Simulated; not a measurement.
Calculated with an electronic-structure code (gas phase, PBE0-D4/def2-TZVP geometries, no zero-point term in ΔE). CCSD(T)/CBS is the MP2 limit (def2-TZVPP, def2-QZVPP) plus CCSD(T) − MP2 in def2-TZVPP, frozen cores. This one scheme is used for every species. DFT in def2-TZVPP. For Ge outer-core shells are correlated without core-valence functions, which leaves a few kJ/mol of doubt a bond. Scalar relativity is left out up to krypton.

Reaction (ligand exchange at a Ge–Cl bond): `N#[C][GeH]([Cl])[Cl]` + H–F → `N#[C][GeH]([F])[Cl]` + HCl

`N#[C][GeH]([Cl])[Cl]`:

Cartesian coordinates in Å:
```
N -1.289 0.574 -2.110
C -0.679 0.336 -1.163
Ge 0.367 -0.032 0.398
Cl 0.760 -2.117 0.406
Cl -0.823 0.476 2.079
H 1.665 0.764 0.391
```

H–F:

```xyz
2

F     0.292    0.187   -0.303
H    -0.292   -0.187    0.303
```

`N#[C][GeH]([F])[Cl]`:

```xyz
6

N    -1.529   -0.302    1.984
C    -0.806   -0.168    1.099
Ge    0.412    0.115   -0.349
F     1.147   -1.411   -0.636
Cl   -0.710    0.623   -2.066
H     1.485    1.143   -0.031
```

HCl:

Cartesian coordinates in Å:
```
Cl 0.251 -0.436 0.394
H -0.251 0.436 -0.394
```

CCSD(T)/CBS gives +14.5 kJ/mol.

**Question.** Another level gave +0.2 kJ/mol. Which?
A. r2SCAN0-D4/def2-TZVPP
B. CAM-B3LYP/def2-TZVPP
C. PBE0-D4/def2-TZVPP
D. B2PLYP/def2-TZVPP

**Answer.** B. CAM-B3LYP 0.2, r2SCAN0-D4 12.4, B2PLYP 6.4, PBE0-D4 16.8 kJ/mol.

Largest T1 diagnostic among the species: 0.012.

The D4 term adds +6.0 kJ/mol with B3LYP and +3.3 kJ/mol with PBE0; it sums over pairs of atoms, weighted by their polarisabilities, and B3LYP, whose exchange is more repulsive, gets the larger term. Leaving LDA and LC-ωPBE aside and taking each functional with its dispersion term where it has one, the values, not all of them listed here, spread over 13.8 kJ/mol, from B97M-V to HSE06-D4. In def2-TZVPP, CCSD(T) changes the Hartree–Fock value by +7.9 kJ/mol (the triples alone add +1.5 kJ/mol) and MP2 changes it by +14.0 kJ/mol.

CCSD(T)/CBS has its own doubt, a few kJ/mol and more with outer-core shells, so smaller differences from it don't rank the levels.

B3LYP here is the variant with VWN-RPA as its local correlation; programs differ in this.

Wall times of runs on species here (2 to 6 atoms): PBE0-D4/def2-TZVPP single point (4 runs), 0.15 to 2.4 s each on 2 to 4 threads; LC-wPBE/def2-TZVPP single point, 0.9 s on 4 threads; r2SCAN0-D4/def2-TZVPP single point (4 runs), 0.45 to 4.3 s each on 2 to 4 threads; PBE0-D4/def2-TZVP relaxation (4 runs), 0.65 to 21 s each on 2 to 4 threads; MP2/def2-QZVPP single point (2 runs), 6 to 14 s each on 4 threads; PBE0-D4/def2-TZVP vibrational analysis (4 runs), 1.2 to 75 s each on 2 to 4 threads. They ran on AMD EPYC 9R45 or Arm Neoverse V1 (where recorded). Some hosts were shared, so the times are rough. The program was a development build.
